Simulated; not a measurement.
Al₂Br₄F₂, singlet, geometry from GFN2-xTB (such geometries of metal compounds can be far from the true shape); CAM-B3LYP/STO-3G run with an electronic-structure code.

The program was given this input:
Input:
```yaml
crystal:
  periodic: [false, false, false]
  atoms:
    - {symbol: Al, position_ang: [1.44833137, -0.00456803, 0.00615015]}
    - {symbol: Al, position_ang: [-1.44833137, 0.00456803, -0.00615015]}
    - {symbol: F, position_ang: [0.00360269, 1.15540306, 0.00976137]}
    - {symbol: Br, position_ang: [2.33693806, -0.02457620, 2.04644962]}
    - {symbol: Br, position_ang: [2.35434180, 0.00977992, -2.02652870]}
    - {symbol: F, position_ang: [-0.00360269, -1.15540306, -0.00976137]}
    - {symbol: Br, position_ang: [-2.35434180, -0.00977992, 2.02652870]}
    - {symbol: Br, position_ang: [-2.33693806, 0.02457620, -2.04644962]}
basis:
  gaussian:
    orbitals: STO-3G
hamiltonian:
  xc: cam_b3lyp
accuracy: high
```

### Question
Write the output that the program gives for this input, abridged.

### Answer

```
Functional definition: CAM-B3LYP
1662 factors; integrals over basis functions are off by at most 2.4e-8 eV
386 factors; integrals over basis functions are off by at most 1.3e-9 eV
mean field evaluation 1: about -295523.3637 eV, gradient 3.8e1 eV
mean field evaluation 2: about -295527.5989 eV, gradient 2.4e1 eV
mean field evaluation 4: about -295529.5192 eV, gradient 2.4e-1 eV
mean field evaluation 8: about -295529.4833 eV, gradient 7.8e-4 eV
mean field evaluation 16: about -295529.4833 eV, gradient 6.1e-8 eV
mean field -295529.48327254 eV, -10860.5081931874 hartree, gradient 5.6e-8 eV, S^2 0.000000; 0 other end points of the search recorded, 0 dependent functions left out
reference -295529.48329285 eV, -10860.5081939339 hartree; 92, 92 occupied and 8, 8 virtual orbitals, 1662 factors
Total energy: -295529.48329285 eV, -10860.5081939339 hartree
```
